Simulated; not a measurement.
Results of a calculation; reference values are marked as such.
All-electron atom: the bohrium ion Bh2+ in [Rn] 5f14 6d4 7s1.

Code: a radial shooting solver on a logarithmic mesh with Libxc functionals. Model: scalar-relativistic Kohn-Sham, exchange-only LDA, spin-polarised, spherical densities, point nucleus; open shells are filled with parallel spins first (spin-orbit coupling, left out, can overturn this in heavy ions).

Energy parts (Ry):
total: -83073.3680
kinetic: 107199.0750
electron-nucleus: -218942.2901
Hartree: 29859.1741
exchange: -1189.3270

Orbitals (lengths in bohr, moments of r in powers of bohr; r(max) is where P^2 peaks; r(90%) holds 90 % of the orbital's charge):
| orbital | occ. | eigenvalue (Ry) | r(max) | <1/r> | <r^4> | r(90%) |
|---|---|---|---|---|---|---|
| 1s up | 1 | -12545.09 | 0.005890 | 169.6 | 8.180e-08 | 0.0201 |
| 1s down | 1 | -12545.09 | 0.005890 | 169.6 | 8.180e-08 | 0.0201 |
| 2s up | 1 | -2498.739 | 0.03731 | 39.92 | 0.00001029 | 0.0705 |
| 2s down | 1 | -2498.731 | 0.03731 | 39.92 | 0.00001029 | 0.0705 |
| 2p up | 3 | -1926.899 | 0.03391 | 29.46 | 0.00001162 | 0.0725 |
| 2p down | 3 | -1926.892 | 0.03391 | 29.46 | 0.00001162 | 0.0725 |
| 3s up | 1 | -661.1663 | 0.1073 | 14.34 | 0.0003651 | 0.171 |
| 3s down | 1 | -661.1629 | 0.1073 | 14.34 | 0.0003650 | 0.171 |
| 3p up | 3 | -507.7805 | 0.1148 | 11.49 | 0.0005126 | 0.187 |
| 3p down | 3 | -507.7771 | 0.1148 | 11.49 | 0.0005126 | 0.187 |
| 3d up | 5 | -407.4530 | 0.09468 | 10.43 | 0.0004078 | 0.177 |
| 3d down | 5 | -407.4477 | 0.09468 | 10.43 | 0.0004078 | 0.177 |
| 4s up | 1 | -184.3014 | 0.2380 | 6.271 | 0.006912 | 0.355 |
| 4s down | 1 | -184.2947 | 0.2380 | 6.271 | 0.006912 | 0.355 |
| 4p up | 3 | -134.6776 | 0.2634 | 5.187 | 0.01080 | 0.398 |
| 4p down | 3 | -134.6709 | 0.2634 | 5.187 | 0.01080 | 0.398 |
| 4d up | 5 | -96.48056 | 0.2659 | 4.659 | 0.01315 | 0.419 |
| 4d down | 5 | -96.47291 | 0.2659 | 4.659 | 0.01315 | 0.419 |
| 4f up | 7 | -59.62587 | 0.2250 | 4.312 | 0.01242 | 0.415 |
| 4f down | 7 | -59.61882 | 0.2250 | 4.312 | 0.01242 | 0.415 |
| 5s up | 1 | -46.21340 | 0.4774 | 2.948 | 0.1043 | 0.696 |
| 5s down | 1 | -46.19914 | 0.4774 | 2.948 | 0.1043 | 0.696 |
| 5p up | 3 | -29.92200 | 0.5430 | 2.436 | 0.1875 | 0.807 |
| 5p down | 3 | -29.90823 | 0.5430 | 2.436 | 0.1873 | 0.807 |
| 5d up | 5 | -16.34536 | 0.6004 | 2.064 | 0.3394 | 0.939 |
| 5d down | 5 | -16.32869 | 0.6004 | 2.065 | 0.3377 | 0.938 |
| 6s up | 1 | -8.54426 | 0.9728 | 1.285 | 2.157 | 1.49 |
| 6s down | 1 | -8.45712 | 0.9702 | 1.294 | 2.087 | 1.47 |
| 6p up | 3 | -4.55283 | 1.192 | 0.9773 | 5.859 | 1.91 |
| 6p down | 3 | -4.38059 | 1.182 | 0.9943 | 5.461 | 1.88 |
| 5f up | 7 | -3.93205 | 0.6871 | 1.570 | 1.235 | 1.28 |
| 5f down | 7 | -3.88651 | 0.6862 | 1.581 | 1.154 | 1.27 |
| 7s up | 1 | -1.72606 | 2.298 | 0.4948 | 75.40 | 3.63 |
| 6d up | 4 | -1.61187 | 1.637 | 0.6393 | 33.37 | 2.98 |
| 7s down | 0 | -1.39179 | 2.285 | 0.4869 | 86.84 | 3.76 |
| 6d down | 0 | -1.31703 | 1.591 | 0.6571 | 33.13 | 2.95 |

The highest occupied level is 6d up at -21.931 eV. The density falls to 0.001 e/bohr^3 at r = 4.03 bohr. For comparison, the ionisation energy in NIST's Atomic Spectra Database is 26.7 eV (semi-empirical). In exact Kohn-Sham theory the highest level is minus the ionisation energy, but local and semilocal functionals leave it too shallow, through self-interaction and a potential that decays too fast; potentials with the right tail come closer. Spin moment in Bohr magnetons: 5. Summed over all electrons, <r^2> = 61.52 bohr^2, which gives a Langevin (diamagnetic) susceptibility term of -48.7 x 10^-6 cm^3/mol.

Cost: the calculation behind this took 0.58 s of wall time on one thread (processor not recorded).
